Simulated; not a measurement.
The same hydrogenolysis along the group B, Al, In.

Calculated with an electronic-structure code (gas phase, PBE0-D4/def2-TZVP geometries, no zero-point term in ΔE). CCSD(T)/CBS adds triple-zeta CCSD(T) − MP2 to the extrapolated MP2 energy (def2 sets, frozen cores). This one scheme is used for every species. Functionals use def2-TZVPP. Elements past krypton have def2 core potentials. For In outer-core shells are correlated without core-valence functions, which leaves a few kJ/mol of doubt a bond. One conformer a species, not always the lowest.

```
                                     reaction  CCSD(T)/CBS(def2) (kcal/mol)
              `BN(C)CC` + H₂ → `BN(C)C` + CH₄                         -15.9
`CC[N](C)[AlH2]` + H₂ → `C[N](C)[AlH2]` + CH₄                             ?
`CC[N](C)[InH2]` + H₂ → `C[N](C)[InH2]` + CH₄                         -14.2
```

Task: Fill in the missing values. (An estimate is asked.)

Result: The calculation gave: `CC[N](C)[AlH2]` + H₂ → `C[N](C)[AlH2]` + CH₄: -15.5 kcal/mol.

Largest T1 diagnostic: 0.017, for `C[N](C)[InH2]`.

Wall times of runs on species here: CCSD(T)/def2-TZVPP single point (8 runs), 0.1 s to 14 min each. They ran on 2 to 8 threads of Arm Neoverse V2 or Intel Xeon at 2.5 GHz (where recorded), plus one NVIDIA H100 GPU for one of the runs. Some shared hosts and GPUs; development build.
